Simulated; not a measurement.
Results of a calculation; reference values are marked as such.
Species: Ce II. Configuration: [Xe] 4f1 5d2. Level of theory: Dirac Kohn-Sham, PBE, spin-unpolarised, spherical densities, finite nucleus; open shells are shared between the two j in proportion to 2j + 1; Fermi nuclear charge, rms radius 4.8771 fm (a radial shooting solver on a logarithmic mesh with Libxc functionals).

Normalised radial functions P(r) = r R(r) (large component), r in bohr:

```
   r/bohr * 5p3/2, o 4f5/2, + 5d3/2 (the largest magnitude, 0.951, reaches the edge; | marks zero, & curves that meet)
 0.003302                             &
 0.003844                             &
 0.004439                             &
 0.005168                             &
 0.005969                             &
 0.006949                             &
 0.008025                             &*
 0.009342                             &*
  0.01079                             &*
  0.01256                             &*
  0.01462                             & *
  0.01689                             & *
  0.01966                             & *
   0.0227                             &  *
  0.02643                             &   *
  0.03052                             &   *
  0.03554                             o+   *
  0.04104                             o+   *
  0.04778                             o+    *
  0.05562                             o +   *
  0.06423                             o +  *
  0.07478                             |o + *
  0.08636                             |o &
   0.1005                             |&  +
   0.1161                            *| o +
   0.1352                         *   |  o +
   0.1561                       *     |   o+
   0.1817                     *       |    &
   0.2116                     *       |   +  o
   0.2443                      *      |  +      o
   0.2844                         *   |+           o
   0.3285                           + |*              o
   0.3824                         +   |     *            o
   0.4417                       +     |         *           o
   0.5142                     +       |            *           o
   0.5938                     +       |           *             o
   0.6913                       +     |       *                  o
   0.8048                          +  |*                         o
   0.9294                      *      +                        o
    1.082              *              |    +                 o
     1.25        *                    |        +          o
    1.455     *                       |            +   o
     1.68     *                       |             o +
    1.956       *                     |          o      +
    2.259           *                 |        o        +
    2.629                *            |     o          +
    3.061                     *       |   o          +
    3.535                        *    |  o         +
    4.116                          *  | o       +
    4.753                            *|o      +
    5.533                             *o   +
     6.39                             &  +
    7.439                             & +
    8.592                             &+
       10                             &
```

5p3/2: eigenvalue -26.386 eV, 3 radial nodes at r = 0.109, 0.322, 0.817 bohr, <r> = 1.80 bohr, 90 % of the charge inside 2.63 bohr. 4f5/2: eigenvalue -9.405 eV, 0 radial nodes, <r> = 1.11 bohr, 90 % of the charge inside 1.92 bohr. 5d3/2: eigenvalue -7.331 eV, 2 radial nodes at r = 0.295, 0.915 bohr, <r> = 2.81 bohr, 90 % of the charge inside 4.42 bohr.

Run time: the run behind this took 0.21 s of wall time on one thread (processor not recorded).
